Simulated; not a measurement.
Computed with an electronic-structure code on PBE0-D4/def2-TZVP structures; ΔE is electronic, products minus reactants. CBS: MP2 limit from def2 TZ/QZ plus the TZ coupled-cluster correction, frozen cores. One conformer a species, not always the lowest.

Reaction (ligand exchange at the Si–S bond): `F[Si](F)(Cl)S[SiH2]Cl` + `BNC` → `BN(C)[SiH2]Cl` + `F[Si](F)(S)Cl`

```
                species  CCSD(T)/CBS(def2) energy (Eh)
`F[Si](F)(Cl)S[SiH2]Cl`                    -2096.58179
                  `BNC`                     -121.18426
        `BN(C)[SiH2]Cl`                     -870.71740
        `F[Si](F)(S)Cl`                    -1347.04322
```

(1) Work out ΔE.

Largest T1 diagnostic among the species: 0.012.

Results:

(1) ΔE = (-870.71740) + (-1347.04322) − (-2096.58179) − (-121.18426) = 0.00543 Eh = +14.3 kJ/mol.

The D4 term adds +4.9 kJ/mol with B3LYP and +2.8 kJ/mol with PBE0; it sums over pairs of atoms, weighted by their polarisabilities, and B3LYP, whose exchange is more repulsive, gets the larger term. In def2-TZVPP, CCSD(T) changes the Hartree–Fock value by +4.2 kJ/mol (the triples alone add +1.7 kJ/mol) and MP2 changes it by +6.7 kJ/mol.

B3LYP here is the variant with VWN-RPA as its local correlation; programs differ in this.

Wall-clock times of runs on species here: PBE0-D4/def2-TZVP vibrational analysis (3 runs), 28 s to 3.1 min each. They ran on 2 to 4 threads of Arm Neoverse V2 or Intel Xeon Platinum 8259CL (where recorded). Some shared hosts; development build.
